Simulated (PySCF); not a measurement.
How methods differ on the ionisation energy of Po⁺

Po⁺ [Xe] 4f14 5d10 6s2 6p3 (4S) → Po²⁺ [Xe] 4f14 5d10 6s2 6p2 (3P), as a difference of total energies. All numbers are calculated (PySCF 2.14, a scalar-relativistic core potential, in aug-cc-pwCVDZ-PP with ECP60MDF (6s5p4d1f, 48 functions)). Correlated levels: valence and next inner shell: nothing frozen outside the core potential. The calculations carry no spin-orbit coupling.

```csv
method,ionisation energy (eV)
UHF,17.463
MP2 (valence and next inner shell),17.910
SCS-MP2 (valence and next inner shell),17.751
CCSD (valence and next inner shell),17.783
CCSD(T) (valence and next inner shell),17.791
```

Problem. How much does correlation contribute at CCSD(T) (valence and next inner shell)?

Solution. 17.791 − (17.463) = 0.328 eV, measured against UHF.

Spin-orbit coupling is strong in these open shells (close to jj coupling). The scalar numbers leave it out and a first-order estimate fails, so it can dominate the gap to the real levels.

Errors of the correlated levels include the incompleteness of this basis.

For comparison: 19.3 ± 1.7 eV (semi-empirical (NIST evaluation); NIST Atomic Spectra Database, ionization energies).
